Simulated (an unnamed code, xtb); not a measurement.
Species: BiCl, charge 0, multiplicity 3. SMILES: [Cl][Bi]

Atoms: Bi1, Cl2. Bonds: Bi1-Cl2.

Optimised bond lengths (Å) and angles (degrees) at several levels: GFN-FF with xtb; HF/def2-TZVP with the unnamed code; SVWN5/def2-TZVP with the unnamed code; r2SCAN/def2-TZVP with the unnamed code; B3LYP-D3(BJ)/def2-TZVP with the unnamed code; wB97X-V/def2-TZVP with the unnamed code; MP2/def2-TZVP with the unnamed code.

| coordinate | GFN-FF | HF/def2-TZVP | SVWN5/def2-TZVP | r2SCAN/def2-TZVP | B3LYP-D3(BJ)/def2-TZVP | wB97X-V/def2-TZVP | MP2/def2-TZVP |
|---|---|---|---|---|---|---|---|
| Bi1-Cl2 | 2.392 | 2.457 | 2.415 | 2.442 | ? | 2.427 | 2.448 |

Question: Some entries are withheld; supply them.

Answer: 
- Bi1-Cl2, B3LYP-D3(BJ)/def2-TZVP: 2.461
